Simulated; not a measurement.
Trend from Be2+ to Ra2+: ionisation energy by Delta-SCF between NIST ground configurations, and size. Calculated with a radial shooting solver on a logarithmic mesh with Libxc functionals: scalar-relativistic Kohn-Sham, PBE, spin-polarised, spherical densities, point nucleus; open shells are filled with parallel spins first (spin-orbit coupling, left out, can overturn this in heavy ions).

| species | configuration | IE (eV) | NIST (eV) | kind | -e(HOMO) (eV) | r at 0.001 e/bohr^3 (bohr) |
|---|---|---|---|---|---|---|
| Be2+ | [He] | 153.47 | 153.90 | theory | 132.28 (1s) | 1.47 |
| Mg2+ | [Ne] | 80.483 | 80.144 | exp. | 66.705 (2p) | 2.21 |
| Ca2+ | [Ar] | 50.914 | 50.913 | exp. | 43.060 (3p) | 2.99 |
| Sr2+ | [Kr] | 42.993 | 42.884 | exp. | 36.517 (4p) | 3.33 |
| Ba2+ | [Xe] | 36.248 | 35.844 | exp. | 30.907 (5p) | 3.74 |
| Ra2+ | [Rn] | 33.588 | 31 | theory | 28.659 (6p) | 3.92 |

Reference values: NIST Atomic Spectra Database (exp. = measured, semi-emp. = semi-empirical, theory = theoretical value adopted there). Open shells are spherical and high-spin; term and fine-structure splittings are not resolved. Spin-orbit splitting is averaged out at the scalar-relativistic level. Nuclear size, the Breit interaction and QED, all absent here, shift the 1s and 2s values of heavy ions.

Cost: 12 timed runs behind this needed 0.04 to 0.36 s of wall time each (median 0.15 s), on one thread (processor not recorded).
